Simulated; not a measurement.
**Abstraction of H: C2H3I + C3H5F2 → C2H2I + C3H6F2**

Species: C2H3I (vinyl iodide) `C=CI`, singlet; C3H5F2 `C[C](F)CF`, doublet; C2H2I `[H]/[C]=C\I`, doublet; C3H6F2 `CC(F)CF`, singlet. A radical takes H: the energy is the difference in strength between two C–H bonds in different surroundings.

Shapes, held fixed at every level: PBE0-D4/def2-TZVP. Flexible molecules stand in one conformer, not always the lowest. Programs: an electronic-structure code. The zero-point and thermal change to 298 K, harmonic and unscaled (PBE0-D4/def2-TZVP), is -0.8 kJ/mol.

```
                level                    kind  ΔH(298 K) (kJ/mol) core time (sum over the molecules)
          HF/def2-SVP            Hartree–Fock               +31.1                                  –
        HF/def2-TZVPP            Hartree–Fock               +31.3                                  –
     SPW92/def2-TZVPP                     LDA               +54.7                               16 s
 r2SCAN-D4/def2-TZVPP                meta-GGA               +47.9                               48 s
r2SCAN0-D4/def2-TZVPP           global hybrid               +48.3                               50 s
   wB97X-V/def2-TZVPP  range-separated hybrid               +51.0                               78 s
    B2PLYP/def2-TZVPP           double hybrid               +47.6                               52 s
```

B2PLYP/def2-TZVPP gives ΔH(298 K) = +47.6 kJ/mol; the levels span +31.1 to +54.7. The median of the levels is +47.9. No measured value is set beside it here. Spin contamination: C2H2I (⟨S²⟩ up to 0.98). Open shells run unrestricted unless RO is named. For atoms past krypton def2 sets carry core potentials with scalar relativity. Correlated rows may include outer-core shells of I, which these sets cover unevenly. Core time is wall time times threads, on shared x86 and Arm servers, and rough.

Run times: 32 timed runs behind this (inputs of 5 to 11 atoms) took 0.85 s to 9.5 min of wall time each (median 3.7 s), on 2 to 4 threads of Arm Neoverse V1 (where recorded). For example: r2SCAN-D4/def2-TZVPP single point (4 runs), 2.4 to 4.9 s each; r2SCAN0-D4/def2-TZVPP single point (4 runs), 2.3 to 5.5 s each; wB97X-V/def2-TZVPP single point (4 runs), 3.4 to 8.5 s each; PBE0-D4/def2-TZVP vibrational analysis (4 runs), 34 s to 2.3 min each. The times give a sense of scale, and aren't a controlled comparison. Some hosts were shared with other jobs. The program was a development build.
